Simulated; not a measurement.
`N=C(F)[SiH3]` + `O[SiH3]` → `N=C([SiH3])O[SiH3]` + H–F  (substitution at a C–F bond)

Gas-phase electronic energies from the program, PBE0-D4/def2-TZVP geometries. CBS: MP2 limit from def2 TZ/QZ plus the TZ coupled-cluster correction, frozen cores. This one scheme is used for every species. One conformer a species, not always the lowest.

```tsv
species	MP2/CBS(def2) energy (Eh)
`N=C(F)[SiH3]`	-483.93901
`O[SiH3]`	-366.65375
`N=C([SiH3])O[SiH3]`	-750.21966
H–F	-100.38702
```

Task: Work out ΔE.

Result: ΔE = (-750.21966) + (-100.38702) − (-483.93901) − (-366.65375) = -0.01392 Eh = -0.38 eV. CCSD(T)/CBS gives -0.31 eV.

Largest T1 diagnostic among the species: 0.014.

The D4 term adds −0.13 eV with B3LYP and −0.07 eV with PBE0; it sums over pairs of atoms, weighted by their polarisabilities, and B3LYP, whose exchange is more repulsive, gets the larger term. From PBE to PBE0 (25 % exact exchange), in def2-TZVPP and without D4, ΔE moves by −0.04 eV. In def2-TZVPP, CCSD(T) changes the Hartree–Fock value by −0.19 eV (the triples alone add −0.03 eV) and MP2 changes it by −0.26 eV.

B3LYP here is the variant with VWN-RPA as its local correlation; programs differ in this.

Wall-clock times of runs on species here (2 to 12 atoms): PBE0-D4/def2-TZVPP single point (4 runs), 0.15 to 3.7 s each; CCSD(T)/def2-TZVPP single point (4 runs), 0.25 s to 3.4 min each. They ran on 2 to 4 threads of Arm Neoverse V1 or Arm Neoverse V2 (where recorded). Some hosts were shared with other jobs. The program was a development build.
